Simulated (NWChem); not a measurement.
|  | SMILES | formula | geometry optimised at |
|---|---|---|---|
| A | FC(F)(F)[SiH3] | CH3F3Si | PBE0/def2-SVP |
| B | O[SiH2]CN | CH7NOSi | B3LYP/6-31G* (spherical d) |
| C | [SiH](F)(F)CF | CH3F3Si | PBE0/def2-SVP |
| D | c1cncnc1 | C4H4N2 | PBE-D3(BJ)/def2-SVP |

Question: Rank by dipole moment, lowest first, as NWChem gives it at PBE/def2-SVP. Flexible species stand in one conformer each, which need not be the lowest.

Answer: B (1.20 D), A (1.61 D), D (2.19 D), C (2.55 D)
